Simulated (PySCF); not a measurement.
The PySCF input, for linear HP₂⁺ with its P–H bond stretched to twice its length and a closed-shell singlet imposed:
```python
from pyscf import gto, scf, dft

mol = gto.M(
    atom='''
P    -0.000000   -0.000000   -1.025967
P     0.000000    0.000000    0.875030
H     0.000000    0.000000    3.653107
''',
    basis='6-311g**',
    charge=1,
    spin=0,
    verbose=4,
)

mf = dft.RKS(mol)
mf.xc = 'm062x'
mf.kernel()
```

Question: What does this run give for the Mulliken (on the basis functions themselves) charges in atom order, nuclear repulsion energy, HOMO energy, HOMO-LUMO gap, total energy, number of basis functions?

Answer: 
The Mulliken (on the basis functions themselves) charges in atom order comes out as P1 0.41, P2 0.13, H3 0.46 and the nuclear repulsion energy comes out as 67.1865 Eh. The HOMO energy comes out as -14.94 eV and the HOMO-LUMO gap is 3.40 eV. The total energy is -682.756188 Ha and the number of basis functions comes out as 58. These values belong to the restricted closed-shell solution. No open-shell state was tried, and at this stretched bond one may lie lower.
